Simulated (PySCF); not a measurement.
**How methods differ on the ionisation energy of Bh⁷¹⁺**

Bh⁷¹⁺ [Kr] → Bh⁷²⁺ [Ar] 3d10 4s2 4p5 [4p1/2^2 4p3/2^3, M_J = 3/2], as a difference of total energies. Calculation: PySCF 2.14, in an even-tempered Gaussian basis (15 s from 15 bohr⁻², ratio 2.8; 14 p from 19 bohr⁻², ratio 2.8; 9 d from 34 bohr⁻², ratio 2.8; 4 f from 83 bohr⁻², ratio 3); the two-component X2C-1e Hamiltonian. Correlated levels: [Ne] frozen; the 70 highest virtual spinors dropped. "Screened" scales the spin-orbit matrix elements by Boettger's factors to mimic the two-electron term; Breit and QED terms are absent.

| method | ionisation energy (eV) |
| --- | --- |
| GHF (screened spin-orbit) | 5537.7 |
| GMP2 (screened spin-orbit) | 5539.1 |

Breit and QED terms and the two-electron picture change are absent.

For comparison: 5550 ± 60 eV (theoretical estimate listed by NIST; NIST Atomic Spectra Database, ionization energies).
